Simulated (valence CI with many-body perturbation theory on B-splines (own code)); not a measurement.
# Pa LXXVIII: E2, M1 decay

Level of theory: relativistic CI+MBPT: four valence electrons over a frozen Dirac-Fock core [Ne], a basis of 11 s, 11 p, 10 d, 8 f, 5 g, 2 h functions for each j, with the one-electron correlation potential Σ1, the two-electron term Σ2, the three-electron term Σ3, Breit, model QED; selected CI, second order for the rest, scaled by the run's own slope (own B-spline code, finite nucleus).

The last digits are not significant, and no measured levels were compared; by estimate large intervals hold to a few tenths of a per cent, small ones and those within an open d or f shell to about a per cent. Among the levels kept, up to 600 cm⁻¹ of a level comes from second order outside the variational space, and about a tenth of that is noise between levels of different J, which matters for small intervals.

Lines 1 to 17 of 17 in falling wavelength, among levels below 3914.5 eV, chosen from the decays that carry over 1 % of a level's rate. Wavelengths and rates use the calculated energies. Electric multipoles are in the length gauge with retardation, E1 and E2 with the static RPA response of the core. M1 uses the relativistic operator with retardation. S is in atomic units (e²a₀⁴ for E2 and M2, e²a₀⁶ for E3), for M1 in squared Bohr magnetons. Weak lines are less certain than strong ones. Lines between different terms over intervals too small for the method are left out, as are lines whose strength nearly cancels.

Levels are named by their leading jj configuration (3d3/2^4 stands for four electrons in 3d with j = 3/2), which in mixed levels can hold well under half, so a name can repeat and another be missing. Letters in brackets count levels of one name in rising energy.

```tsv
λ vac (nm)	Upper	Lower	Type	A (s⁻¹)	S (a.u.)
1.344	(3s 3p1/2 3p3/2 3d5/2) J=4 [a]	(3s 3p1/2^2 3d5/2) J=3	M1	4.36e+09	3.53e+00
1.314	(3s 3p1/2 3p3/2 3d3/2) J=0 [a]	(3s 3p1/2^2 3d3/2) J=1	M1	4.38e+09	3.69e-01
1.310	(3s 3p1/2 3p3/2 3d3/2) J=1 [a]	(3s 3p1/2^2 3d3/2) J=1	M1	4.19e+09	1.05e+00
1.288	(3s^2 3p3/2 3d5/2) J=4	(3s^2 3p1/2 3d5/2) J=3	M1	4.22e+09	3.01e+00
1.288	(3s^2 3p3/2 3d5/2) J=4	(3s^2 3p1/2 3d5/2) J=3	E2	1.00e+08	2.86e-04
1.284	(3s^2 3p3/2 3d5/2) J=4	(3s^2 3p1/2 3d5/2) J=2	E2	1.80e+08	5.05e-04
1.273	(3s^2 3p1/2 3p3/2) J=1	(3s^2 3p1/2^2) J=0	M1	5.51e+09	1.26e+00
1.260	(3s^2 3p3/2^2) J=2	(3s^2 3p1/2 3p3/2) J=2	M1	4.24e+09	1.57e+00
1.260	(3s^2 3p3/2^2) J=2	(3s^2 3p1/2 3p3/2) J=2	E2	4.50e+08	6.37e-04
1.258	(3s^2 3p1/2 3p3/2) J=2	(3s^2 3p1/2^2) J=0	E2	2.55e+08	3.59e-04
1.245	(3s^2 3p3/2^2) J=2	(3s^2 3p1/2 3p3/2) J=1	M1	4.26e+09	1.53e+00
1.227	(3s^2 3p3/2^2) J=0	(3s^2 3p1/2 3p3/2) J=2	E2	7.16e+08	1.78e-04
1.213	(3s^2 3p3/2^2) J=0	(3s^2 3p1/2 3p3/2) J=1	M1	9.04e+09	5.99e-01
0.8275	(3s 3p1/2 3p3/2 3d3/2) J=4	(3s^2 3p1/2 3p3/2) J=2	E2	1.25e+09	3.88e-04
0.8176	(3s 3p1/2^2 3d3/2) J=2	(3s^2 3p1/2^2) J=0	E2	1.64e+09	2.67e-04
0.8128	(3p1/2^2 3d3/2^2) J=2	(3s 3p1/2^2 3d3/2) J=2	E2	3.39e+09	5.36e-04
0.7951	(3p1/2^2 3d3/2^2) J=0	(3s 3p1/2^2 3d3/2) J=2	E2	5.47e+09	1.55e-04
```

Timing: the calculation behind this took 66 s on one thread of AMD EPYC 9R45 (Zen 5). The host was shared, so the time is rough.
